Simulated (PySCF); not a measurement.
**The 27-electron isoelectronic series, non-relativistic**

All values are computed (PySCF 2.14, energy differences of UHF-based or UKS calculations, no spin-orbit coupling). Each ion has its own even-tempered basis scaled to its charge (16s10p7d4f3g for the first); frozen: [Ne]. Ionisation energies in eV.

```tsv
ion	configuration	UHF	LDA	PBE	PBE0	r2SCAN	MP2 (outer shells)	NIST (with spin-orbit, Breit and QED)
Rn⁵⁹⁺	[Ar] 3d9 (2D)	6342.8	6342.1	6340.8	6341.9	6340.5	6344.5	6318 ± 7 (t)
Ra⁶¹⁺	[Ar] 3d9 (2D)	6743.6	6742.8	6741.4	6742.6	6741.2	6745.4	6718 ± 12 (t)
Th⁶³⁺	[Ar] 3d9 (2D)	7156.5	7155.5	7154.1	7155.4	7153.9	7158.2	7130 ± 19 (t)
U⁶⁵⁺	[Ar] 3d9 (2D)	7581.5	7580.4	7579.0	7580.3	7578.8	7583.3	7550 ± 30 (t)
Pu⁶⁷⁺	[Ar] 3d9 (2D)	8018.6	8017.3	8015.9	8017.2	8015.7	8020.3	7990 ± 40 (t)
Cm⁶⁹⁺	[Ar] 3d9 (2D)	8467.8	8466.4	8465.0	8466.4	8464.8	8469.6	8440 ± 50 (t)
Cf⁷¹⁺	[Ar] 3d9 (2D)	8929.2	8927.7	8926.3	8927.7	8926.0	8931.0	8900 ± 60 (t)
Fm⁷³⁺	[Ar] 3d9 (2D)	9402.6	9400.9	9399.5	9400.9	9399.2	9404.3	9370 ± 90 (t)
No⁷⁵⁺	[Ar] 3d9 (2D)	9888.1	9886.3	9884.9	9886.3	9884.6	9889.8	9860 ± 100 (t)
Rf⁷⁷⁺	[Ar] 3d9 (2D)	10385.8	10383.8	10382.4	10383.9	10382.2	10387.6	10360 ± 120 (t)
```

Each ion has its own basis, so a series isn't perfectly smooth.

NIST values marked (s) are semi-empirical, (t) theoretical. Open shells are high-spin determinants of the terms that Hund's rules give.

All relativistic terms are absent from the calculated values; where these lie close to NIST, scalar and spin-orbit shifts of opposite sign can cancel.
